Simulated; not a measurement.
Consider the redistribution: `C[C](C)([AlH2])S` + `[SiH3][S][SnH3]` → `[AlH2][S][SnH3]` + `CC(C)([SiH3])S`.

Isolated molecules relaxed with PBE0-D4/def2-TZVP; ΔE leaves out vibrations. CCSD(T)/CBS adds triple-zeta CCSD(T) − MP2 to the extrapolated MP2 energy (def2 sets, frozen cores). Functionals use def2-TZVPP. Elements past krypton have def2 core potentials. For Sn outer-core shells are correlated without core-valence functions, which leaves a few kJ/mol of doubt a bond. One conformer a species, not always the lowest.

`C[C](C)([AlH2])S`:

Z-matrix (Å, degrees):
```
C
C 1 1.527
H 1 1.096 2 111.2
H 1 1.093 2 112.3 3 121.7
H 1 1.098 2 110.4 3 -118.8
C 2 1.527 1 110.0 3 60.4
Al 2 1.986 1 109.2 3 -59.6
S 2 1.810 1 111.2 3 -175.9
H 6 1.098 2 110.4 1 58.5
H 6 1.093 2 112.3 1 178.0
H 6 1.096 2 111.2 1 -60.4
H 7 1.589 2 115.9 1 61.5
H 7 1.584 2 122.5 1 -118.3
H 8 1.351 2 98.1 1 -61.9
```

`[SiH3][S][SnH3]`:

Z-matrix (Å, degrees):
```
Si
S 1 2.129
H 1 1.483 2 106.8
H 1 1.487 2 111.4 3 119.7
H 1 1.487 2 111.4 3 -119.7
Sn 2 2.408 1 98.6 3 -179.8
H 6 1.701 2 105.1 1 180.0
H 6 1.705 2 108.7 1 60.1
H 6 1.705 2 108.7 1 -60.1
```

`[AlH2][S][SnH3]`:

Cartesian coordinates in Å:
```
Al -1.596 -1.139 -0.091
S 0.214 -1.117 1.107
Sn 1.272 0.825 0.144
H -1.787 -0.013 -1.191
H -2.654 -2.280 0.182
H 1.534 0.552 -1.518
H 2.746 0.989 0.981
H 0.271 2.183 0.385
```

`CC(C)([SiH3])S`:

Cartesian coordinates in Å:
```
C 0.223 -0.832 1.208
C -0.119 0.192 0.131
C 1.144 0.850 -0.414
Si -1.051 -0.664 -1.286
S -1.275 1.445 0.774
H 0.876 -1.614 0.807
H 0.755 -0.350 2.036
H -0.673 -1.303 1.616
H 0.915 1.594 -1.179
H 1.688 1.355 0.392
H 1.817 0.102 -0.847
H -0.148 -1.701 -1.857
H -1.401 0.316 -2.345
H -2.285 -1.317 -0.777
H -0.466 1.925 1.739
```

(1) Is it downhill or uphill in electronic energy at CCSD(T)/CBS, and by how much? (Estimate.)

(2) What do these levels give: r2SCAN-D4, ωB97M-V, PBE0, HF/def2-TZVPP, MP2/def2-TZVPP, CCSD(T)/def2-TZVPP? (Best estimate.)

Largest T1 diagnostic among the species: 0.013.

## Answers

(1) The calculation gave: Downhill: ΔE = -74.0 kJ/mol.

(2) The program gave: r2SCAN-D4 -72.5, ωB97M-V -71.9, PBE0 -68.8, HF/def2-TZVPP -75.0, MP2/def2-TZVPP -75.1, CCSD(T)/def2-TZVPP -75.3 kJ/mol.

Wall-clock times of runs on species here (8 to 15 atoms): PBE0-D4/def2-TZVPP single point (4 runs), 4.2 to 5.5 s each on 2 to 4 threads, plus one NVIDIA H100 GPU for one of the runs; B97M-V/def2-TZVPP single point (2 runs), 14 to 15 s each on 2 threads; PBE0-D4/def2-TZVP relaxation (4 runs), 15 to 62 s each on 2 to 4 threads, plus one NVIDIA H100 GPU for one of the runs; PBE0-D4/def2-TZVP vibrational analysis (2 runs), 2.3 to 2.8 min each on 2 threads. They ran on AMD EPYC 7R13 or Arm Neoverse V1. The hosts and some GPUs were shared with other jobs. The program was a development build.
